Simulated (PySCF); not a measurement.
C$_{4}$H$_{13}$AlN$_{2}$ (SMILES C[NH][Al]([CH3])[N](C)C), singlet, at a GFN2-xTB geometry (such geometries of metal compounds can be far from the true shape), atoms displaced at random by about 0.03 Å a coordinate; PySCF with TPSS/STO-3G, gradient by finite differences.

Here is a job for PySCF.
```python
from pyscf import gto, scf, dft

mol = gto.Mole()
mol.atom = '''
    Al    0.634114   -0.222681    0.022409
    C     2.323307   -0.640936    1.039160
    H     2.189969   -1.388495    1.875740
    H     2.706413    0.244857    1.597307
    H     3.101828   -1.014247    0.457395
    N     0.423286   -0.949911   -1.553082
    C    -0.642153   -1.272933   -2.494381
    H     1.360939   -1.217704   -2.051812
    H    -0.634841   -2.334097   -2.740339
    H    -0.552939   -0.697582   -3.436075
    H    -1.577337   -0.986401   -1.975226
    N    -0.648562    0.776269    0.686264
    C    -1.736930    1.409784    0.019183
    C    -0.744777    1.049884    2.228258
    H    -2.752950    1.090421    0.345045
    H    -1.761065    2.540469    0.138748
    H    -1.660105    1.198908   -1.056392
    H    -0.739616    2.150937    2.311965
    H    -1.690146    0.735350    2.603248
    H     0.107769    0.639209    2.688762
'''
mol.basis = 'sto-3g'
mol.charge = 0
mol.spin = 0
mol.verbose = 4
mol.build()

mf = dft.RKS(mol)
mf.xc = 'tpss'
mf.conv_tol = 1e-11
mf.kernel()
scan, done = mf.as_scanner(), []
scan.scf_summary = {}
def energy(d):
    c = mol.atom_coords()
    c[19, 0] += d
    e = scan(mol.set_geom_(c, unit='Bohr', inplace=False))
    done.append(scan.converged)
    return e
h = 1e-3
fd = (energy(h) - energy(-h)) / (2 * h)
print('dE/dx =', fd)
```

What the program printed (banner, timings and long lists left out):

```
PySCF version 2.14.0

[INPUT] verbose = 4
[INPUT] num. atoms = 20
[INPUT] num. electrons = 64
[INPUT] charge = 0
[INPUT] spin (= nelec alpha-beta = 2S) = 0
[INPUT] symmetry False subgroup None
[INPUT] Mole.unit = angstrom
[INPUT] Symbol           X                Y                Z      unit          X                Y                Z       unit  Magmom
[...]
nuclear repulsion = 371.978093026503
number of shells = 36
number of NR pGTOs = 156
number of NR cGTOs = 52
basis = sto-3g
ecp = {}

******** <class 'pyscf.dft.rks.RKS'> ********
method = RKS
initial guess = minao
damping factor = 0
level_shift factor = 0
DIIS = <class 'pyscf.scf.diis.CDIIS'>
diis_start_cycle = 1
diis_space = 8
diis_damp = 0
SCF conv_tol = 1e-11
SCF conv_tol_grad = None
SCF max_cycles = 50
direct_scf = True
direct_scf_tol = 1e-13
XC library pyscf.dft.libxc version 7.1.2
    S. Lehtola, C. Steigemann, M. J. T. Oliveira, and M. A. L. Marques,  SoftwareX 7, 1–5 (2018)
XC functionals = tpss
    J. Tao, J. P. Perdew, V. N. Staroverov, and G. E. Scuseria,  Phys. Rev. Lett. 91, 146401 (2003)
    J. P. Perdew, J. Tao, V. N. Staroverov, and G. E. Scuseria,  J. Chem. Phys. 120, 6898 (2004)
    J. Tao, J. P. Perdew, V. N. Staroverov, and G. E. Scuseria,  Phys. Rev. Lett. 91, 146401 (2003)
    J. P. Perdew, J. Tao, V. N. Staroverov, and G. E. Scuseria,  J. Chem. Phys. 120, 6898 (2004)
radial grids:
    Treutler-Ahlrichs [JCP 102, 346 (1995); DOI:10.1063/1.469408] (M4) radial grids

becke partition: Becke, JCP 88, 2547 (1988); DOI:10.1063/1.454033
pruning grids: <function nwchem_prune>
grids dens level: 3
symmetrized grids: False
atomic radii adjust function: <function treutler_atomic_radii_adjust>
small_rho_cutoff = 0
Set gradient conv threshold to 3.16228e-06
Initial guess from minao.
tot grids = 230960
init E= -506.037759097096
[...]
cycle= 1 E= -505.907768683865  delta_E= 0.13  |g|= 0.74  |ddm|= 5.36
[...]
cycle= 2 E= -505.638263060485  delta_E= 0.27  |g|= 1.19  |ddm|= 2.57
[...]
cycle= 3 E= -506.079568965622  delta_E= -0.441  |g|= 0.117  |ddm|= 1.71
[...]
cycle= 4 E= -506.084332509688  delta_E= -0.00476  |g|= 0.0378  |ddm|= 0.239
[...]
cycle= 5 E= -506.084760553504  delta_E= -0.000428  |g|= 0.00999  |ddm|= 0.0652
[...]
cycle= 6 E= -506.084795309552  delta_E= -3.48e-05  |g|= 0.00283  |ddm|= 0.0181
[...]
cycle= 7 E= -506.084797672375  delta_E= -2.36e-06  |g|= 0.00105  |ddm|= 0.0053
[...]
cycle= 8 E= -506.084798022676  delta_E= -3.5e-07  |g|= 0.000105  |ddm|= 0.00151
[...]
cycle= 9 E= -506.084798026176  delta_E= -3.5e-09  |g|= 3.28e-05  |ddm|= 0.000172
[...]
cycle= 10 E= -506.084798026508  delta_E= -3.32e-10  |g|= 2.5e-06  |ddm|= 4.73e-05
[...]
cycle= 11 E= -506.084798026512  delta_E= -3.64e-12  |g|= 5.55e-07  |ddm|= 6.2e-06
[...]
Extra cycle  E= -506.084798026513  delta_E= -1.02e-12  |g|= 7.37e-07  |ddm|= 1.88e-06
converged SCF energy = -506.084798026513
Create scanner for <class 'pyscf.dft.rks.RKS'>

WARN: Mole.unit (angstrom) is changed to Bohr

New geometry
   1 Al     0.634114000000  -0.222681000000   0.022409000000 AA    1.198301791752  -0.420806103144   0.042346872725 Bohr
   2 C      2.323307000000  -0.640936000000   1.039160000000 AA    4.390413933285  -1.211193503374   1.963727799603 Bohr
   3 H      2.189969000000  -1.388495000000   1.875740000000 AA    4.138441631288  -2.623875275328   3.544634880892 Bohr
   4 H      2.706413000000   0.244857000000   1.597307000000 AA    5.114379349963   0.462712669683   3.018472766851 Bohr
   5 H      3.101828000000  -1.014247000000   0.457395000000 AA    5.861605405507  -1.916649052662   0.864351280745 Bohr
   6 N      0.423286000000  -0.949911000000  -1.553082000000 AA    0.799894612363  -1.795071632712  -2.934899628992 Bohr
   7 C     -0.642153000000  -1.272933000000  -2.494381000000 AA   -1.213493300068  -2.405494744921  -4.713696940319 Bohr
   8 H      1.360939000000  -1.217704000000  -2.051812000000 AA    2.571801982239  -2.301127060787  -3.877362739096 Bohr
[...]
converged SCF energy = -506.084829037207
[...]
   5 H      3.101828000000  -1.014247000000   0.457395000000 AA    5.861605405507  -1.916649052662   0.864351280745 Bohr
   6 N      0.423286000000  -0.949911000000  -1.553082000000 AA    0.799894612363  -1.795071632712  -2.934899628992 Bohr
   7 C     -0.642153000000  -1.272933000000  -2.494381000000 AA   -1.213493300068  -2.405494744921  -4.713696940319 Bohr
   8 H      1.360939000000  -1.217704000000  -2.051812000000 AA    2.571801982239  -2.301127060787  -3.877362739096 Bohr
   9 H     -0.634841000000  -2.334097000000  -2.740339000000 AA   -1.199675622645  -4.410804078169  -5.178490198464 Bohr
  10 H     -0.552939000000  -0.697582000000  -3.436075000000 AA   -1.044903273591  -1.318238929426  -6.493240693465 Bohr
  11 H     -1.577337000000  -0.986401000000  -1.975226000000 AA   -2.980734936143  -1.864027738997  -3.732636174120 Bohr
  12 N     -0.648562000000   0.776269000000   0.686264000000 AA   -1.225604554800   1.466935808990   1.296851009149 Bohr
  13 C     -1.736930000000   1.409784000000   0.019183000000 AA   -3.282321997541   2.664105654794   0.036250616248 Bohr
  14 C     -0.744777000000   1.049884000000   2.228258000000 AA   -1.407424553875   1.983993222563   4.210797354871 Bohr
  15 H     -2.752950000000   1.090421000000   0.345045000000 AA   -5.202321534621   2.060597050474   0.652040550651 Bohr
  16 H     -1.761065000000   2.540469000000   0.138748000000 AA   -3.327930537557   4.800790637948   0.262195720331 Bohr
  17 H     -1.660105000000   1.198908000000  -1.056392000000 AA   -3.137143788021   2.265607768550  -1.996291560182 Bohr
  18 H     -0.739616000000   2.150937000000   2.311965000000 AA   -1.397671677346   4.064681841194   4.368980659580 Bohr
  19 H     -1.690146000000   0.735350000000   2.603248000000 AA   -3.193913050529   1.389610105699   4.919425754322 Bohr
  20 H      0.107239822789   0.639209000000   2.688762000000 AA    0.202653894718   1.207929946357   5.081023794138 Bohr

******** <class 'pyscf.scf.hf.RKS_Scanner'> ********
method = RKS_Scanner
initial guess = minao
damping factor = 0
level_shift factor = 0
DIIS = <class 'pyscf.scf.diis.CDIIS'>
diis_start_cycle = 1
diis_space = 8
diis_damp = 0
SCF conv_tol = 1e-11
SCF conv_tol_grad = None
SCF max_cycles = 50
direct_scf = True
direct_scf_tol = 1e-13
XC library pyscf.dft.libxc version 7.1.2
    S. Lehtola, C. Steigemann, M. J. T. Oliveira, and M. A. L. Marques,  SoftwareX 7, 1–5 (2018)
XC functionals = tpss
    J. Tao, J. P. Perdew, V. N. Staroverov, and G. E. Scuseria,  Phys. Rev. Lett. 91, 146401 (2003)
    J. P. Perdew, J. Tao, V. N. Staroverov, and G. E. Scuseria,  J. Chem. Phys. 120, 6898 (2004)
    J. Tao, J. P. Perdew, V. N. Staroverov, and G. E. Scuseria,  Phys. Rev. Lett. 91, 146401 (2003)
    J. P. Perdew, J. Tao, V. N. Staroverov, and G. E. Scuseria,  J. Chem. Phys. 120, 6898 (2004)
radial grids:
    Treutler-Ahlrichs [JCP 102, 346 (1995); DOI:10.1063/1.469408] (M4) radial grids

becke partition: Becke, JCP 88, 2547 (1988); DOI:10.1063/1.454033
pruning grids: <function nwchem_prune>
grids dens level: 3
symmetrized grids: False
atomic radii adjust function: <function treutler_atomic_radii_adjust>
small_rho_cutoff = 0
Set gradient conv threshold to 3.16228e-06
tot grids = 230960
init E= -506.084942112009
[...]
cycle= 1 E= -506.084766623592  delta_E= 0.000175  |g|= 0.000261  |ddm|= 0.000859
[...]
cycle= 2 E= -506.084766637686  delta_E= -1.41e-08  |g|= 0.000217  |ddm|= 0.000818
[...]
cycle= 3 E= -506.084766653341  delta_E= -1.57e-08  |g|= 5.78e-05  |ddm|= 0.000393
[...]
cycle= 4 E= -506.084766654314  delta_E= -9.74e-10  |g|= 2.07e-05  |ddm|= 0.000106
[...]
cycle= 5 E= -506.084766654448  delta_E= -1.33e-10  |g|= 2.66e-06  |ddm|= 3.09e-05
[...]
cycle= 6 E= -506.084766654452  delta_E= -4.21e-12  |g|= 1.1e-06  |ddm|= 4.86e-06
[...]
Extra cycle  E= -506.084766654448  delta_E= 4.09e-12  |g|= 1.82e-06  |ddm|= 4.17e-06
converged SCF energy = -506.084766654448
dE/dx = -0.031191379576966938
```
